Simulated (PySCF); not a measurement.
Match each property card to its molecule.

Structures:
1. `[SiH3-]`
2. `C1O[C@H](OC=O)C=C1C`
3. `CCC(=O)NC`

Card P (geometry PBE0-D3(BJ)/def2-SVP):
* Rotational constants A, B, C: 110.605, 110.477, 98.253 GHz
* HOMO energy (KT2/pcSseg-1): 1.42 eV
* Isotropic shieldings of nuclei other than C and H, by class (GIAO KT2/pcSseg-1): 563 (1 Si) ppm
* Point group: C3v

Card Q (geometry PBE0-D3(BJ)/def2-SVP):
- Rotational constants A, B, C: 9.364, 2.075, 1.757 GHz
- Static isotropic polarisability (B3LYP/def2-SVPD): 62.8 au
- Dipole moment (B3LYP/def2-SVPD): 3.78 D
- Lowest triplet excitation (Tamm–Dancoff) (TDA B3LYP/def2-SVPD): 5.21 eV
- Lowest singlet excitation (TDDFT B3LYP/def2-SVPD): 5.69 eV (218 nm, f = 0.001)
- 13C chemical shifts (computed TMS as zero) by class (GIAO B3LYP/pcSseg-2): 180.0 (1 C), 31.0 (1 C), 28.7 (1 C), 10.2 (1 C) ppm
- Vertical ionisation energy (ΔSCF B3LYP/def2-SVPD): 9.45 eV

Card R (geometry PBE0-D3(BJ)/def2-SVP):
- Rotational constants A, B, C: 4.831, 0.916, 0.842 GHz
- Static isotropic polarisability (B3LYP/def2-SVPD): 82.7 au
- Lowest triplet excitation (Tamm–Dancoff) (TDA B3LYP/def2-SVPD): 4.34 eV
- Vertical ionisation energy (ΔSCF B3LYP/def2-SVPD): 9.24 eV
- Dipole moment (B3LYP/def2-SVPD): 4.17 D

Species are written as SMILES; each is one conformer at its optimised geometry, gas phase, non-relativistic unless stated; the electronic structure was computed with PySCF and density fitting. NMR classes are plain means over equivalent atoms (diastereotopic ones count apart unless rotation or inversion swaps them), as if these changed places fast.

Problem. Which card belongs to which structure?

Solution. P = 1, Q = 3, R = 2. What ties each card to its structure:
- 1 (card P), [SiH3]-, monoisotopic mass 31.0 u, 1 heavy atom: point group C3v; a HOMO at 1.42 eV for the only species of charge -1; an oblate symmetric top (constants that symmetry makes equal differ by optimisation noise) with C = 98.253 GHz, the highest such constant on the cards.
- 2 (card R), C6H8O3, monoisotopic mass 128.0 u, 9 heavy atoms: an asymmetric top with C = 0.842 GHz, the lowest such constant on the cards; polarisability 82.7 au for 68 electrons; dipole 4.17 D.
- 3 (card Q), C4H9NO, monoisotopic mass 87.1 u, 6 heavy atoms: 4 C in 4 classes; the least shielded carbon (180.0 ppm) is an amide carbonyl carbon; an asymmetric top with C = 1.757 GHz; polarisability 62.8 au for 48 electrons; dipole 3.78 D.

Wall time of the runs: KT2/pcSseg-1 NMR shielding (4 atoms), 0.7 s; PBE0-D3(BJ)/def2-SVP geometry optimisation (3 runs, 4 to 17 atoms), 4.3 s to 2.5 min each; B3LYP/pcSseg-2 NMR shielding (15 atoms), 54 s; TDDFT B3LYP/def2-SVPD (2 runs, 15 to 17 atoms), 98 s to 5.9 min each. They ran on one thread of Intel Xeon Platinum 8488C (where recorded). The times give a sense of scale, and aren't a controlled comparison. Some hosts were shared, so the times are rough.
